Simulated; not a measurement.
Reactions of GeH4OTe (`[OH][GeH2][TeH]`).

Gas-phase electronic energies from the program, PBE0-D4/def2-TZVP geometries. CBS: MP2 limit from def2 TZ/QZ plus the TZ coupled-cluster correction, frozen cores. This one scheme is used for every species, atoms too. Double bonds are as drawn, so ΔE can hold a change between cis and trans. Functionals use def2-TZVPP. B3LYP here is the variant with VWN-RPA as its local correlation; programs differ in this. No spin–orbit coupling; open shells (•) take unrestricted orbitals. Spin–orbit coupling would lower the free atoms: a little for O; clearly for Ge; strongly for Te. Elements past krypton have def2 core potentials. Bonds to Br, Ge, Se, Te are less sure, by a few kJ/mol each and by 10 to 20 or more in all where they break to atoms, as the def2 sets lack core-valence functions. Scalar relativity is left out up to krypton. One conformer a species, not always the lowest.

```
                                                             reaction  CCSD(T)/CBS(def2) (kJ/mol)
              `[OH][GeH2][TeH]` + `OCF` → `OC(F)[TeH]` + `[OH][GeH3]`                         117
                    `[OH][GeH2][TeH]` + HBr → `[OH][GeH2][Br]` + H₂Te                         -18
`[OH][GeH2][TeH]` + `N[SiH](O)Cl` → `[OH][GeH2][NH][SiH](O)Cl` + H₂Te                          33
              `[OH][GeH2][TeH]` + `C[SeH]` → `C[Se][GeH2][OH]` + H₂Te                           2
         `[OH][GeH2][TeH]` + `O/C=C\F` → `[GeH3][TeH]` + `O/C=C(\O)F`                          91
                    `[OH][GeH2][TeH]` + H₂O → `[OH][GeH2][OH]` + H₂Te                           ?
                         `[OH][GeH2][TeH]` + H₂ → H₂Te + `[OH][GeH3]`                           ?
                    `[OH][GeH2][TeH]` + H₂S → `[OH][GeH2][SH]` + H₂Te                          16
 `[OH][GeH2][TeH]` + `O[SiH](O)O` → `O[Si](O)(O)[TeH]` + `[OH][GeH3]`                          18
                            `[OH][GeH2][TeH]` → Ge• + 4 H• + O• + Te•                           ?
```

**Question.** Fill in the missing values. (Best estimate.)

**Answer.** The calculation gave: `[OH][GeH2][TeH]` + H₂O → `[OH][GeH2][OH]` + H₂Te: +35.7 kJ/mol; `[OH][GeH2][TeH]` + H₂ → H₂Te + `[OH][GeH3]`: +55.5 kJ/mol; `[OH][GeH2][TeH]` → Ge• + 4 H• + O• + Te•: +1973.9 kJ/mol.

Largest T1 diagnostic: 0.013, for `O/C=C\F`.

Wall times of runs on species here (2 to 12 atoms): PBE0-D4/def2-TZVPP single point (21 runs), 0.05 to 4.5 s each on 2 to 4 threads, plus one NVIDIA H100 GPU for one of the runs; PBE0-D4/def2-TZVP relaxation (21 runs), 0.15 s to 3.8 min each on 2 to 4 threads, plus one NVIDIA H100 GPU for 2 of the runs; CCSD(T)/def2-TZVPP single point (21 runs), 0.1 s to 4 min each on 2 to 4 threads, plus one NVIDIA H100 GPU for 2 of the runs; PBE0-D4/def2-TZVP vibrational analysis (18 runs), 0.15 s to 2.2 min each on 2 to 4 threads. They ran on various AMD EPYC, Arm Neoverse and Intel Xeon processors (where recorded). Some hosts and some GPUs were shared with other jobs. The program was a development build.
